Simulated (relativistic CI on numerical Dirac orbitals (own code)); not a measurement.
**Forbidden transitions in Ra52+**

Computed by Dirac-Coulomb-Breit CI, KLI orbitals optimised for each configuration, model QED, unscaled Slater integrals (own radial code, finite nucleus).

Configurations in the expansion (outside the closed core [Ar] 3d10): 4s2 4p6, 4s2 4p5 4d, 4s2 4p5 4f, 4s 4p6 4d, 4s 4p6 4f, 4p6 4d 4f, 4s2 4p5 5s, 4p6 4d2, 4p5 4d3, 4p5 4d2 4f, 4p5 4d2 5s, 4p6 4f2, 4p5 4d 4f2, 4p5 4f3, 4p5 4f2 5s. Double excitations out of closed p, d and f shells are left out; levels of such configurations are missing from the list, as are those of other unlisted configurations, and high levels can miss mixing partners.

```tsv
λ vac (Å)	Lower	Upper	Type	A (s⁻¹)	E lower (eV)	E upper (eV)
13.778	4s2 4p5 4d 3P°_0 [2]	4s2 4p5 5s 3P°_2 [34]	E2	5.70e+08	198.83	1098.67
13.858	4s2 4p5 4d 3F°_2 [10]	4s2 4p5 5s 3P°_0 [45]	E2	5.54e+09	441.86	1336.52
13.888	4s2 4p5 4d 3P°_1 [3]	4s2 4p5 5s 3P°_2 [34]	E2	1.63e+09	205.93	1098.67
13.931	4s2 4p5 4d 3F°_3 [4]	4s2 4p5 5s 3P°_2 [34]	E2	1.61e+09	208.66	1098.67
13.961	4s2 4p5 4d 3D°_2 [5]	4s2 4p5 5s 3P°_2 [34]	E2	1.98e+09	210.62	1098.67
14.654	4s2 4p5 4d 3F°_4 [6]	4s2 4p5 5s 3P°_2 [34]	E2	4.41e+09	252.59	1098.67
14.674	4s2 4p5 4d 3P°_2 [12]	4s2 4p5 5s 3P°_0 [45]	E2	7.29e+09	491.59	1336.52
14.712	4s2 4p5 4d 1D°_2 [7]	4s2 4p5 5s 3P°_2 [34]	E2	6.34e+08	255.94	1098.67
14.835	4s2 4p5 4d 3D°_3 [8]	4s2 4p5 5s 3P°_2 [34]	E2	1.86e+09	262.90	1098.67
18.698	4s 4p6 4d 1D_2 [25]	4p6 4d2 1S_0 [44]	E2	2.40e+09	658.63	1321.73
18.755	4s 4p6 4d 3D_3 [24]	4p6 4d2 1D_2 [43]	E2	4.94e+08	647.84	1308.90
18.848	4s 4p6 4d 3D_1 [22]	4p6 4d2 3P_1 [41]	E2	1.02e+09	602.75	1260.56
18.883	4s 4p6 4d 3D_3 [24]	4p6 4d2 3F_4 [42]	E2	1.37e+09	647.84	1304.42
18.904	4s 4p6 4d 3D_1 [22]	4p6 4d2 3P_2 [39]	E2	7.00e+08	602.75	1258.60
18.939	4s 4p6 4d 3D_2 [23]	4p6 4d2 1G_4 [40]	E2	9.04e+08	605.81	1260.45
18.993	4s 4p6 4d 3D_2 [23]	4p6 4d2 3P_2 [39]	E2	3.52e+08	605.81	1258.60
19.064	4s 4p6 4d 3D_1 [22]	4p6 4d2 3F_3 [38]	E2	4.28e+08	602.75	1253.11
19.066	4s 4p6 4d 1D_2 [25]	4p6 4d2 1D_2 [43]	E2	1.76e+09	658.63	1308.90
19.154	4s 4p6 4d 3D_2 [23]	4p6 4d2 3F_3 [38]	E2	7.47e+08	605.81	1253.11
19.199	4s 4p6 4d 1D_2 [25]	4p6 4d2 3F_4 [42]	E2	8.27e+08	658.63	1304.42
20.235	4s 4p6 4d 3D_3 [24]	4p6 4d2 3P_1 [41]	E2	7.22e+08	647.84	1260.56
20.239	4s 4p6 4d 3D_3 [24]	4p6 4d2 1G_4 [40]	E2	3.57e+08	647.84	1260.45
20.246	4s 4p6 4d 3D_2 [23]	4p6 4d2 3P_0 [37]	E2	1.54e+09	605.81	1218.21
20.300	4s 4p6 4d 3D_3 [24]	4p6 4d2 3P_2 [39]	E2	5.91e+08	647.84	1258.60
20.484	4s 4p6 4d 3D_3 [24]	4p6 4d2 3F_3 [38]	E2	4.37e+08	647.84	1253.11
20.546	4s 4p6 4d 3D_1 [22]	4p6 4d2 3F_2 [36]	E2	4.81e+08	602.75	1206.21
20.601	4s 4p6 4d 1D_2 [25]	4p6 4d2 1G_4 [40]	E2	5.21e+08	658.63	1260.45
20.650	4s 4p6 4d 3D_2 [23]	4p6 4d2 3F_2 [36]	E2	9.38e+08	605.81	1206.21
20.856	4s 4p6 4d 1D_2 [25]	4p6 4d2 3F_3 [38]	E2	1.89e+08	658.63	1253.11
51.168	4s2 4p5 4d 3F°_4 [6]	4s2 4p5 4d 3F°_3 [13]	M1	7.81e+07	252.59	494.89
```

Terms are leading LS components. Brackets give the number of a level in order of energy, since labels repeat. The list gives strong lines, with weight on those to low levels, among the lowest 200 of 1757 levels, so that lines to higher ones, which can be the strongest, are missing. Levels whose partners in the same complex of configurations lie outside the list can be far off, and so can their lines. Rates are taken at the computed energies, electric ones in the length gauge.

At this charge energies of transitions that change n are usually good to better than 1 %, and those within a shell (Δn = 0) to a few per cent.

Q: From the table, what is the radiative lifetime of 4s2 4p5 5s 3P°_2?

A: The listed rates from this level add up to about 1.27e+10 s⁻¹, 100 % of its decay; with all channels τ = 7.85e-11 s.

LS names give the leading component of a level, which can be under half, so a name can repeat, a term be missing and a line seem to break the LS rules.

Timing: the calculation behind this took 1.7 s of wall time on one thread of AMD EPYC 7R43 (Zen 3). The host was shared, so the time is rough.
